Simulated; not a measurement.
Total energies of [Co(H2O)4(acac)]2+ (C5H15CoO6²⁺) from the program at PBE-D4/def2-TZVP, gas phase (1 Eh = 27.2114 eV = 2625.5 kJ/mol). The reference geometry is relaxed at r2SCAN-D4/def2-SVP.

Cartesian coordinates in Å:
```
Co -0.5290 0.0347 1.1257
O -2.2835 0.2588 0.3738
H -2.8431 -0.5372 0.3127
H -2.3543 0.7305 -0.4759
O 1.1676 -0.1858 2.0014
H 1.5919 0.6176 2.3547
H 1.8542 -0.6970 1.5359
O 0.0974 1.3812 0.0582
C 0.6483 1.2009 -1.1031
C 1.1362 2.4486 -1.7617
C 0.8067 -0.0522 -1.7111
C 0.4063 -1.2685 -1.1418
C 0.5694 -2.5590 -1.8741
O -0.1431 -1.3774 0.0294
H 1.0122 2.3890 -2.8521
H 0.6262 3.3350 -1.3642
H 2.2173 2.5556 -1.5607
H 1.2731 -0.0822 -2.6973
H 1.4599 -2.5360 -2.5171
H -0.3076 -2.7065 -2.5298
H 0.6171 -3.4072 -1.1794
O -1.3207 -1.3125 2.3332
H -1.0645 -1.2995 3.2734
H -1.1493 -2.2224 2.0248
O -0.9172 1.4578 2.4385
H -1.8045 1.4866 2.8406
H -0.7669 2.3471 2.0659
```

```json
{"state": "charge 2 singlet", "geometry": "reference", "energy (Eh)": "-2032.55067"}
{"state": "charge 3 doublet", "geometry": "reference", "energy (Eh)": "-2031.95700"}
{"state": "charge 2 triplet", "geometry": "relaxed at r2SCAN-D4/def2-SVP", "energy (Eh)": "-2032.54601"}
{"state": "charge 2 quintet", "geometry": "relaxed at r2SCAN-D4/def2-SVP", "energy (Eh)": "-2032.53792"}
```

Single mean-field runs in def2-TZVP are fitted with def2-universal-jkfit.

Work out the vertical ionisation energy to the doublet.

E(charge 3 doublet) − E(charge 2 singlet) = -2031.95700 − (-2032.55067) = 0.59367 Eh = 16.15 eV. For comparison, −ε of the highest occupied level is 13.50 eV at this level, 2.65 eV less.

Which of the charge 2 states is lowest, and how far above it are the others?

The singlet. triplet: -2032.54601 − (-2032.55067) = 0.00466 Eh = 12.2 kJ/mol; quintet: -2032.53792 − (-2032.55067) = 0.01275 Eh = 33.5 kJ/mol.

The restricted singlet is unstable towards broken spin symmetry in Hartree–Fock (as tested in another run); at PBE-D4/def2-TZVP this wasn't settled.

Cost: 4 timed runs behind this (PBE-D4/def2-TZVP single point; inputs of 27 atoms) took 9 to 24 s of wall time each, on one NVIDIA H100 GPU, with 2 threads of AMD EPYC 7R13. Launch command: `dft run in.yaml --threads 2 --pin off --events-out ev --progress --plain --max-ram 32768MiB --backend cuda --devices 0, --max-vram 18GiB`. The hosts and some GPUs were shared with other jobs. The program was a development build.
